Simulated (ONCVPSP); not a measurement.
chromium (Cr) ONCV: all-electron and pseudo phase curves

chromium, optimised norm-conserving Vanderbilt (ONCV), made with ONCVPSP 4.0.1 (PBE, scalar-relativistic). Core [Ne] 3s2, reference 3p6 3d5 4s1. Waves: 4s: rc 2.75 bohr, ncon 4, nbas 7, qcut 2.5 1/bohr, 2 projectors, debl 3.9 Ha; 3p: rc 1.50 bohr, ncon 4, nbas 8, qcut 8.2 1/bohr, 2 projectors, debl 2 Ha; 3d: rc 2.25 bohr, ncon 4, nbas 8, qcut 7.1 1/bohr, 2 projectors, debl 1 Ha. Local part: polynomial inside 1.40 bohr (lpopt 5, dvloc0 3 Ha). Core correction: none.

The phase is arctan(r·R′/R) of the radial function R(r), unwrapped; energies in Ha, scanned from -3 to 5 Ha. A pole is an energy at which the radial function vanishes at the test radius. The pseudo phase is shifted by a multiple of π to meet the all-electron one at the reference energy, and phase errors are pseudo minus all-electron; the curves can meet again beyond the range given. Levels narrower than the energy grid can be missing from the lists of poles.

**Question.** For each channel, where are the poles, and over which energies does the pseudopotential scatter like the atom?

**Answer.**

```json
{"channel": "s", "radius (bohr)": "2.78", "reference energy (Ha)": "-0.15", "poles, all-electron": "-2.71, 0.75, 4.38", "poles, pseudo": "0.72, 3.40, 4.45", "unbroken range about the reference energy with phases within 0.05 rad": "-2.7 to 1.4", "phase error 1 Ha above the reference energy (rad)": "-0.013"}
{"channel": "p", "radius (bohr)": "1.52", "reference energy (Ha)": "-1.67", "poles, all-electron": "-1.07", "poles, pseudo": "-1.07", "unbroken range about the reference energy with phases within 0.05 rad": "the whole range", "phase error 1 Ha above the reference energy (rad)": "-0.000"}
{"channel": "d", "radius (bohr)": "2.28", "reference energy (Ha)": "-0.11", "poles, all-electron": "0.08, 3.10", "poles, pseudo": "0.08, 3.18", "unbroken range about the reference energy with phases within 0.05 rad": "below 4.1", "phase error 1 Ha above the reference energy (rad)": "+0.000"}
```

Note: no bound ghost flagged; GHOST(+) flagged for s at 93.1 eV.

Phases in the s channel:

```json
{"E (Ha)": "-2.98", "all-electron": "1.381", "pseudo": "-1.757"}
{"E (Ha)": "-2.76", "all-electron": "1.347", "pseudo": "-1.767"}
{"E (Ha)": "-2.54", "all-electron": "-1.772", "pseudo": "-1.779"}
{"E (Ha)": "-2.32", "all-electron": "-1.789", "pseudo": "-1.793"}
{"E (Ha)": "-2.10", "all-electron": "-1.806", "pseudo": "-1.810"}
{"E (Ha)": "-1.88", "all-electron": "-1.828", "pseudo": "-1.831"}
{"E (Ha)": "-1.66", "all-electron": "-1.855", "pseudo": "-1.858"}
{"E (Ha)": "-1.44", "all-electron": "-1.891", "pseudo": "-1.894"}
{"E (Ha)": "-1.22", "all-electron": "-1.943", "pseudo": "-1.946"}
{"E (Ha)": "-1.00", "all-electron": "-2.023", "pseudo": "-2.027"}
{"E (Ha)": "-0.78", "all-electron": "-2.165", "pseudo": "-2.170"}
{"E (Ha)": "-0.56", "all-electron": "-2.470", "pseudo": "-2.476"}
{"E (Ha)": "-0.34", "all-electron": "-3.200", "pseudo": "-3.203"}
{"E (Ha)": "-0.12", "all-electron": "-4.016", "pseudo": "-4.016"}
{"E (Ha)": "0.10", "all-electron": "-4.380", "pseudo": "-4.382"}
{"E (Ha)": "0.32", "all-electron": "-4.547", "pseudo": "-4.551"}
{"E (Ha)": "0.54", "all-electron": "-4.645", "pseudo": "-4.652"}
{"E (Ha)": "0.76", "all-electron": "-4.715", "pseudo": "-4.726"}
{"E (Ha)": "0.98", "all-electron": "-4.775", "pseudo": "-4.792"}
{"E (Ha)": "1.20", "all-electron": "-4.836", "pseudo": "-4.864"}
{"E (Ha)": "1.42", "all-electron": "-4.910", "pseudo": "-4.961"}
{"E (Ha)": "1.64", "all-electron": "-5.022", "pseudo": "-5.131"}
{"E (Ha)": "1.86", "all-electron": "-5.242", "pseudo": "-5.554"}
{"E (Ha)": "2.08", "all-electron": "-5.849", "pseudo": "-6.612"}
{"E (Ha)": "2.30", "all-electron": "-6.921", "pseudo": "-7.288"}
{"E (Ha)": "2.52", "all-electron": "-7.389", "pseudo": "-7.521"}
{"E (Ha)": "2.74", "all-electron": "-7.567", "pseudo": "-7.631"}
{"E (Ha)": "2.96", "all-electron": "-7.657", "pseudo": "-7.695"}
{"E (Ha)": "3.18", "all-electron": "-7.713", "pseudo": "-7.741"}
{"E (Ha)": "3.40", "all-electron": "-7.752", "pseudo": "-7.839"}
{"E (Ha)": "3.62", "all-electron": "-7.782", "pseudo": "-10.922"}
{"E (Ha)": "3.84", "all-electron": "-7.806", "pseudo": "-10.948"}
{"E (Ha)": "4.06", "all-electron": "-7.827", "pseudo": "-10.967"}
{"E (Ha)": "4.28", "all-electron": "-7.846", "pseudo": "-10.984"}
{"E (Ha)": "4.50", "all-electron": "-7.864", "pseudo": "-10.999"}
{"E (Ha)": "4.72", "all-electron": "-7.882", "pseudo": "-11.014"}
{"E (Ha)": "4.94", "all-electron": "-7.901", "pseudo": "-11.030"}
```

Time and hardware: the ONCVPSP run behind this took 4.3 s (wall time) on one thread (processor not recorded).
